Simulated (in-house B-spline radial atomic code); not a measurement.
Ionisation energies with and without relativity, with size and susceptibility from the Dirac run. Dirac energy differences include first-order Breit, QED and recoil terms. NIST's values go from ground level to ground level; the uncertainty of those that are theory runs from under 0.1 % in few-electron ions to several per cent in heavy many-electron ones. Computed with a radial B-spline atomic code at the basis-set limit: non-relativistic Hartree-Fock and Dirac-Hartree-Fock, averages of the configuration (point nuclei without relativity, finite nuclei with it).

For ions that NIST doesn't list, the configuration is carried over from the isoelectronic series.

```
ion       configuration  configuration after  ionisation non-relativistic (eV)  ionisation Dirac Breit and QED (eV)  tabulated value (eV)    tabulated kind  radius at density 0.001 (bohr)  diamagnetic susceptibility (10⁻⁶ cm³/mol)
Lr+       [Rn] 5f14 7s2        [Rn] 5f14 7s1                            10.963                               13.086                 14.54  tabulated theory                           4.672                                    -56.736
Rf+   [Rn] 5f14 6d1 7s2        [Rn] 5f14 7s2                            16.216                               12.842                 14.35  tabulated theory                           4.643                                    -57.615
Db+   [Rn] 5f14 6d2 7s2    [Rn] 5f14 6d2 7s1                            11.854                               14.964                    14  tabulated theory                           4.579                                    -57.892
Sg+   [Rn] 5f14 6d3 7s2    [Rn] 5f14 6d3 7s1                            12.238                               15.838                  17.1    semi-empirical                           4.503                                    -57.842
Bh+   [Rn] 5f14 6d4 7s2    [Rn] 5f14 6d4 7s1                            12.592                               16.694                  17.5    semi-empirical                           4.424                                    -57.591
Hs+   [Rn] 5f14 6d5 7s2    [Rn] 5f14 6d5 7s1                            12.922                               17.543                  18.2    semi-empirical                           4.344                                    -57.212
Mt+   [Rn] 5f14 6d6 7s2    [Rn] 5f14 6d5 7s2                                 -                               19.054                     -                 -                           4.265                                    -56.748
Ds+   [Rn] 5f14 6d7 7s2    [Rn] 5f14 6d6 7s2                            25.008                               20.286                     -                 -                           4.189                                    -56.226
Rg+   [Rn] 5f14 6d9 7s1    [Rn] 5f14 6d7 7s2                                 -                                    -                     -                 -                           4.053                                    -54.282
Cn+  [Rn] 5f14 6d10 7s1    [Rn] 5f14 6d9 7s1                            24.621                               21.068                     -                 -                           3.984                                    -53.773
```

Timing: 38 timed runs behind this took 0.11 to 3.8 s of wall time each (median 1.8 s), on one thread (processor not recorded).
